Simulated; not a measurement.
All-electron atom: Es93+ in [He] 2s2 2p2 (the NIST ground configuration). Calculated with a radial shooting solver on a logarithmic mesh with Libxc functionals: scalar-relativistic Kohn-Sham, PBE, spin-polarised, spherical densities, finite nucleus; open shells are filled with parallel spins first (spin-orbit coupling, left out, can overturn this in heavy ions); Fermi nuclear charge, rms radius 5.85 fm (estimated from 0.836 A^(1/3) + 0.57 fm).

Unscreened Slater integrals over Kohn-Sham orbitals (hartree). They are taken over the spin-up orbitals.

integral,value
"F0(2p,2p)",19.412
"F2(2p,2p)",9.1204
"F0(2p,2s)",18.630
"G1(2p,2s)",10.881
"F0(2p,1s)",26.612
"G1(2p,1s)",5.0510
"F0(2s,2s)",18.217
"F0(2s,1s)",26.220
"G0(2s,1s)",2.9629
"F0(1s,1s)",79.419

Derived for the open shells (J is the average intra-shell exchange parameter used in DFT+U). 2p: J = F2/5 = 1.824 hartree.

Time and hardware: the calculation behind this took 0.08 s of wall time on one thread (processor not recorded).
